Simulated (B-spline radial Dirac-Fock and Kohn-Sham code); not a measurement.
Relativistic shifts of the levels of Bk²⁺

System: berkelium as Bk²⁺ in the configuration [Rn] 5f9.

Both columns are ΔSCF binding energies of the configuration average from a radial finite-basis atomic code: non-relativistic Hartree-Fock with a point nucleus, and Dirac-Fock with a finite nucleus and the Coulomb interaction alone, averaged over the two j levels with weights 2j+1.

```tsv
shell	Hartree-Fock (eV)	Dirac-Fock (eV)	shift (eV)	shift (%)
1s	112778.0	132456.8	+19678.82	+17.45
2s	19923.8	25412.3	+5488.57	+27.55
2p	19284.8	21187.9	+1903.06	+9.87
3s	5173.6	6600.2	+1426.66	+27.58
3p	4858.3	5409.7	+551.39	+11.35
3d	4275.3	4246.8	-28.52	-0.67
4s	1382.5	1780.8	+398.29	+28.81
4p	1233.1	1382.1	+149.01	+12.08
4d	955.5	945.6	-9.90	-1.04
4f	567.8	522.8	-45.03	-7.93
5s	324.1	425.6	+101.54	+31.33
5p	262.4	296.0	+33.66	+12.83
5d	152.7	147.2	-5.41	-3.54
5f	28.55	20.85	-7.70	-26.98
6s	58.32	77.13	+18.81	+32.26
6p	39.26	43.78	+4.52	+11.52
```

Relativity binds 1s, 2s, 2p, 3s, 3p, 4s, 4p, 5s, 5p, 6s, 6p more strongly, among those listed most of all 6s in relative terms, and 3d, 4d, 4f, 5d, 5f more weakly, because the contracted s and p shells screen the nucleus better.

Values without a named source are computed, but for edge energies of neutral atoms, which are taken from tables.
